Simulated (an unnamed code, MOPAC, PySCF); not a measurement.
Quantity: isomer energy relative to the lowest isomer of its set, in kcal/mol, for 25 gas-phase cases. Each level is set beside frozen-core CCSD(T)/cc-pVTZ (unnamed code) at the same geometry; that level has limits of its own, so these are differences and not errors against nature. The cases were drawn at random from main-group species without core potentials whose T1 diagnostic is under 0.02 (0.04 for open shells) and whose DFT solution showed no instability where it was tested. HF, MP2 and DFT values come from PySCF or the unnamed code, semi-empirical ones (differences of heats of formation) from MOPAC.

| case | reference level | PBE-D3(BJ)/def2-TZVP |
|---|---|---|
| `C#CC(=C)C=C` against `C#C/C=C\C=C` | 1.16 | 3.09 |
| `C1C[SiH2]O1` against `C[Si](C)=O` | 16.0 | 19.4 |
| `BBOC` against `BOBC` | 57.2 | 56.3 |
| `CC(O)=[SiH2]` (Si–C–O–H torsion 17°) against `C[Si](C)=O` | 61.5 | 59.8 |
| `O[Si]([SiH3])([SiH3])[SiH3]` (H–O–Si–Si torsion 60°) against `O[SiH2][SiH]([SiH3])[SiH3]` (H–O–Si–Si torsion 180°, O–Si–Si–Si torsion -62°) | 4.50 | 3.19 |
| `C#COC` against `C#CCO` | 14.3 | 11.9 |
| `Sc1cccnc1` (H–S–C–C torsion 0°) against `Sc1ccccn1` (H–S–C–N torsion 0°) | 3.47 | 3.57 |
| `SC(S)(S)S` against `CSSSS` | 21.2 | 31.9 |
| `F[Si@@H]([SiH3])[SiH2]S` (Si–Si–Si–S torsion -44°, Si–Si–S–H torsion -173°) against `F[Si@@H](S)[SiH2][SiH3]` (Si–Si–S–H torsion 162°, S–Si–Si–Si torsion 48°) | 6.18 | 6.21 |
| `Bc1ccc(S)s1` against `Bc1sccc1S` | 0.90 | 0.44 |
| `BC(B)O` against `BOBC` | 83.1 | 80.2 |
| `Bc1ccsc1S` against `Bc1sccc1S` | 4.56 | 4.65 |
| `C=C(O)[SiH3]` (Si–C–O–H torsion 0°) against `C[Si](C)=O` | 42.9 | 45.3 |
| `C/C=[SiH]\O` (C–Si–O–H torsion 0°) against `C[Si](C)=O` | 26.2 | 28.3 |
| `O[Si@@H]([SiH3])[SiH2][SiH3]` (H–O–Si–Si torsion 56°, Si–Si–Si–Si torsion 172°) against `O[SiH2][SiH]([SiH3])[SiH3]` (H–O–Si–Si torsion 180°, O–Si–Si–Si torsion -62°) | 3.42 | 2.74 |
| `Sc1ccncc1` (H–S–C–C torsion 0°) against `Sc1ccccn1` (H–S–C–N torsion 0°) | 1.91 | 2.10 |
| `Bc1cscc1S` against `Bc1sccc1S` | 3.83 | 4.60 |
| `C=C(C)N` against `CC(C)=N` | 4.83 | 3.17 |
| `COC=[SiH2]` (C–O–C–Si torsion 0°) against `C[Si](C)=O` | 73.1 | 72.0 |
| `N=C=C=O` against `N#CC=O` | 42.1 | 31.3 |
| `F[SiH2][SiH2][SiH2]S` against `F[Si@@H](S)[SiH2][SiH3]` (Si–Si–S–H torsion 162°, S–Si–Si–Si torsion 48°) | 3.64 | 4.06 |
| `[SiH3][N][SiH3]` against `[SiH2]N[SiH3]` | 23.6 | 22.5 |
| `BCBO` against `BOBC` | 23.6 | 24.0 |
| `C1OC[SiH2]1` against `C[Si](C)=O` | 55.5 | 55.9 |
| `CCCCF` (C–C–C–C torsion 179°, C–C–C–F torsion -64°) against `CC[C@@H](C)F` (C–C–C–F torsion 61°) | 4.43 | 4.30 |

```csv
level,cases,mean signed difference,mean absolute difference,largest
B3LYP-D3(BJ)/def2-TZVP,14,+1.01,1.64,-3.78
PBE-D3(BJ)/def2-TZVP,25,-0.08,1.92,-10.8
PBE0-D3(BJ)/def2-TZVP,4,+1.38,2.62,+8.00
PBE0-D4/def2-TZVP,4,-0.10,0.49,-0.96
ωB97X-D3(BJ)/def2-TZVP,6,+0.29,0.99,+3.76
frozen-core MP2/cc-pVTZ,25,+1.58,1.84,+6.29
B3LYP/3-21G,25,+0.57,4.90,+21.1
B3LYP/6-311+G**,25,-0.67,1.44,-5.43
B3LYP/6-31G*,25,+0.17,2.83,+8.89
B3LYP/LANL2DZ,17,-3.12,4.43,-17.5
BP86/6-31G*,25,-0.43,3.13,-9.07
M06-2X/6-31G*,25,-0.11,1.97,+6.90
PBE/6-31G*,25,-0.50,3.11,-9.43
SVWN5/6-31G*,25,-1.20,3.83,-12.6
frozen-core MP2/6-31G*,25,+2.29,2.84,+8.79
HF/3-21G,25,+0.37,4.51,-21.1
HF/6-31G*,25,-0.01,3.29,-14.4
HF/STO-3G,25,-5.99,12.4,-69.2
HF/cc-pVTZ,25,-0.13,2.55,-11.2
AM1,25,-8.11,10.5,-34.0
PM3,25,-2.05,4.77,+17.8
PM6,25,-0.42,5.05,-20.5
PM7,25,-4.11,4.83,-17.2
```

PBE-D3(BJ)/def2-TZVP lies farthest off for `N=C=C=O` against `N#CC=O` (-10.8 kcal/mol); `SC(S)(S)S` against `CSSSS` (+10.7 kcal/mol); `C1C[SiH2]O1` against `C[Si](C)=O` (+3.40 kcal/mol). It lies closest for `F[Si@@H]([SiH3])[SiH2]S` (Si–Si–Si–S torsion -44°, Si–Si–S–H torsion -173°) against `F[Si@@H](S)[SiH2][SiH3]` (Si–Si–S–H torsion 162°, S–Si–Si–Si torsion 48°) (+0.03 kcal/mol); `Bc1ccsc1S` against `Bc1sccc1S` (+0.09 kcal/mol); `Sc1cccnc1` (H–S–C–C torsion 0°) against `Sc1ccccn1` (H–S–C–N torsion 0°) (+0.10 kcal/mol).
